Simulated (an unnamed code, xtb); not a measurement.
## C7H6ClF: 4 structures ranked

4 gas-phase structures of C7H6ClF, from a drawn sample of its isomers (lower ones may exist). Each was relaxed with GFN2-xTB:

A. `Cc1cccc(F)c1Cl`, a singlet
B. `Cc1cc(Cl)ccc1F`, a singlet
C. `Cc1ccc(F)cc1Cl`, a singlet
D. `F[C@@H]1C=CC=CC(Cl)=C1`, a singlet

Question: Estimate their order in r2SCAN-D4/def2-SVP//GFN2-xTB energy at these geometries, lowest first.

Answer: Calculated order at r2SCAN-D4/def2-SVP//GFN2-xTB: C (0.0), B (0.0), A (1.4), D (39.9) kcal/mol. Less than 1 kcal/mol parts C and B, so the order within that pair means little.

Energies above the lowest of each column, in kcal/mol; the last columns are at r2SCAN-D4/def2-SVP geometries and were run for some of them only (a dash: not run or not comparable):

```csv
structure,GFN2-xTB,HF/STO-3G,r2SCAN-D4/def2-SVP//GFN2-xTB,r2SCAN-D4/def2-SVP,CCSD(T)/def2-SVP + ΔMP2/def2-TZVPP
C,0.0,0.5,0.0,0.0,0.0
B,0.4,0.0,0.0,0.0,0.0
A,2.4,1.3,1.4,1.4,1.6
D,36.7,53.4,39.9,–,–
```

CCSD(T)/def2-SVP + ΔMP2/def2-TZVPP has B and C within 1 kcal/mol of each other at the bottom, and every level picks one of them. CCSD(T)/def2-SVP + ΔMP2/def2-TZVPP orders those it was run on as B (0.0), C (0.0), A (1.6) kcal/mol. Less than 1 kcal/mol parts B and C, so the order within that pair means little. Frequencies (GFN2-xTB) were run for A, B, C alone. ΔMP2 is the change of the MP2 energy from the smaller to the larger basis.

Over these structures GFN2-xTB departs from r2SCAN-D4/def2-SVP//GFN2-xTB by 1.4 kcal/mol on average once a common shift is removed. The r2SCAN-D4/def2-SVP//GFN2-xTB energy: about 2.5 s on a shared host (unnamed code, xtb 6.7.1).

Hardware for the timed runs behind this: 2 threads of Intel Xeon 6975P-C (Granite Rapids). The machines were shared, and the unnamed code was a development build.
